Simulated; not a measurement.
As7+, configuration [Ne] 3s1 3p6 3d9 (not the ground configuration).

Method: scalar-relativistic Kohn-Sham, r2SCAN, spin-polarised, spherical densities, finite nucleus; open shells are filled with parallel spins first; meta-GGA in the generalised Kohn-Sham scheme; Fermi nuclear charge, rms radius 4.0968 fm; computed with a radial shooting solver on a logarithmic mesh with Libxc functionals.

Energy parts (eV):
total: -60932.444
kinetic: 62114.526
electron-nucleus: -143428.031
Hartree: 22545.136
exchange-correlation: -2164.076

Orbitals (lengths in bohr, moments of r in powers of bohr; r(90%) holds 90 % of the orbital's charge):
| orbital | occ. | eigenvalue (eV) | <r> | <1/r> | r(90%) |
|---|---|---|---|---|---|
| 1s up | 1 | -11894.95 | 0.04550 | 33.47 | 0.0813 |
| 1s down | 1 | -11894.07 | 0.04550 | 33.46 | 0.0813 |
| 2s up | 1 | -1638.879 | 0.2024 | 7.388 | 0.313 |
| 2s down | 1 | -1636.985 | 0.2024 | 7.389 | 0.313 |
| 2p up | 3 | -1452.483 | 0.1771 | 7.225 | 0.289 |
| 2p down | 3 | -1450.797 | 0.1770 | 7.227 | 0.289 |
| 3s up | 1 | -327.4524 | 0.5839 | 2.444 | 0.866 |
| 3s down | 0 | -322.4908 | 0.5862 | 2.432 | 0.870 |
| 3p up | 3 | -268.2707 | 0.5956 | 2.303 | 0.904 |
| 3p down | 3 | -263.5398 | 0.5986 | 2.292 | 0.909 |
| 3d up | 5 | -170.9192 | 0.6075 | 2.053 | 0.982 |
| 3d down | 4 | -166.6792 | 0.6128 | 2.042 | 0.995 |

The highest occupied level is 3d down at -166.68 eV. The configuration is held as typed, so some empty levels lie below it. Spin moment in Bohr magnetons: 2. The spin density at the nucleus is 266.7 e/bohr^3 (1s 3.0, 2s -0.1, 3s 263.9). The density falls to 0.001 e/bohr^3 at r = 1.94 bohr. The electron density at the nucleus is 3.57e+04 e/bohr^3 (large components only). Summed over all electrons, <r^2> = 7.282 bohr^2, which gives a Langevin (diamagnetic) susceptibility term of -5.77 x 10^-6 cm^3/mol.

The calculation behind this took 0.18 s of wall time on one thread (processor not recorded).
